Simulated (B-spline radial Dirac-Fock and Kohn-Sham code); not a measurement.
How the binding energies of Pu⁴⁷⁺ add up

System: Pu⁴⁷⁺, [Kr] 4d10 4f1; nuclear rms radius 5.8948 fm (A = 244).

Method: ΔSCF Dirac-Fock with Breit, self-energy and vacuum polarisation, finite nucleus, configuration average. Computed with a radial B-spline solver. Correlation and solid-state effects are left out. Energies are counted from the vacuum level.

All terms are in eV, carry their sign (relaxation lowers the binding energy) and add up to the binding energy; ⟨r⟩ is the mean radius of the orbital in the initial state.

```tsv
subshell	−ε (Koopmans)	relaxation	Gaunt	retardation	QED	binding energy	⟨r⟩ (bohr)
1s	124863.6	-76.43	-574.24	55.80	-276.75	123991.9	0.013
2s	25469.8	-34.29	-72.14	5.79	-46.44	25322.7	0.055
2p1/2	24628.9	-40.15	-120.53	11.50	-4.14	24475.6	0.044
2p3/2	20363.7	-33.81	-76.28	18.27	-6.19	20265.7	0.055
3s	8148.6	-11.03	-15.43	1.28	-11.09	8112.3	0.141
3p1/2	7770.3	-12.29	-25.09	1.98	-1.34	7733.5	0.133
3p3/2	6756.2	-10.03	-15.74	3.88	-1.74	6732.6	0.151
3d3/2	6169.8	-12.67	-11.34	1.06	0.72	6147.5	0.130
3d5/2	5967.9	-11.84	-8.19	1.16	0.23	5949.3	0.135
4s	3525.0	-2.01	-4.76	0.47	-3.41	3515.3	0.293
4p1/2	3351.6	-2.17	-7.50	0.65	-0.39	3342.2	0.289
4p3/2	3038.2	-1.71	-4.64	1.25	-0.54	3032.6	0.317
4d3/2	2764.6	-1.96	-3.20	0.38	0.20	2760.1	0.306
4d5/2	2703.2	-1.77	-2.27	0.43	0.05	2699.7	0.314
4f	2390.0	-2.20	-0.58	0.13	0.17	2387.5	0.289
```

For the deepest level, K (1s), the Breit terms make up -0.418 % of the binding energy, QED -0.223 % and orbital relaxation -0.062 %.

Spin-orbit splittings: 2p 4209.8 eV, 3p 1000.9 eV, 3d 198.2 eV, 4p 309.6 eV, 4d 60.38 eV.

Going to the tabulated ground configuration of the next ion removes an electron from N6,7 (4f), computed at 2387.5 eV. NIST lists 2390 ± 120 eV as the ionisation energy of this species (theoretical), +2.47 eV from the computed value, within the stated uncertainty.
